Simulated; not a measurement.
Results of a calculation; reference values are marked as such.
Es IX, configuration [Rn] 5f5 (the NIST ground configuration).

Level of theory: Dirac Kohn-Sham, BLYP, spin-unpolarised, spherical densities, finite nucleus; open shells fill j = l - 1/2 first; Fermi nuclear charge, rms radius 5.85 fm (estimated from 0.836 A^(1/3) + 0.57 fm) (a radial shooting solver on a logarithmic mesh with Libxc functionals).

Energy parts (eV):
| part | energy |
|---|---|
| total | -923972.88 |
| kinetic | 1181123.99 |
| electron-nucleus | -2419121.08 |
| Hartree | 328883.70 |
| exchange-correlation | -14859.50 |

Orbitals (lengths in bohr, moments of r in powers of bohr; <r^-3> diverges for s and p1/2; r(max) is where P^2 peaks):
orbital,occ.,eigenvalue (eV),<r^-3>,r(max)
1s1/2,2,-138729.1,-,0.007067
2s1/2,2,-26768.52,-,0.04325
2p1/2,2,-25922.21,-,0.03013
2p3/2,4,-20372.56,46290,0.04002
3s1/2,2,-7012.301,-,0.1226
3p1/2,2,-6616.624,-,0.1129
3p3/2,4,-5313.557,11860,0.1323
3d3/2,4,-4688.148,2127,0.1011
3d5/2,6,-4435.850,1562,0.1062
4s1/2,2,-1957.971,-,0.2719
4p1/2,2,-1773.828,-,0.2670
4p3/2,4,-1421.398,3263,0.3038
4d3/2,4,-1129.672,558.2,0.2905
4d5/2,6,-1066.732,397.8,0.3007
4f5/2,6,-682.5746,102.7,0.2513
4f7/2,8,-665.1836,95.16,0.2557
5s1/2,2,-548.9969,-,0.5536
5p1/2,2,-472.9275,-,0.5648
5p3/2,4,-381.0477,850.4,0.6373
5d3/2,4,-268.4588,126.8,0.6735
5d5/2,6,-254.4131,89.22,0.6957
6s1/2,2,-172.4358,-,1.119
6p1/2,2,-146.4470,-,1.188
5f5/2,5,-127.2887,15.21,0.7992
6p3/2,4,-126.0299,188.3,1.345
5f7/2,0,-124.7988,13.95,0.8123
6d3/2,0,-91.6660,23.61,1.568
6d5/2,0,-89.0490,16.78,1.617
7s1/2,0,-79.2427,-,2.216

The highest occupied level is 6p3/2 at -126.03 eV. The electron density at the nucleus is 1.121e+07 e/bohr^3. For comparison, the ionisation energy in NIST's Atomic Spectra Database is 137 eV (theoretical). In exact Kohn-Sham theory the highest level is minus the ionisation energy, but local and semilocal functionals leave it too shallow, through self-interaction and a potential that decays too fast; potentials with the right tail come closer.

Beside tabulated values, note that spin-unpolarised runs miss the spin-polarisation part of the exchange energy of open shells.

Cost: the calculation behind this took 0.17 s of wall time on one thread (processor not recorded).
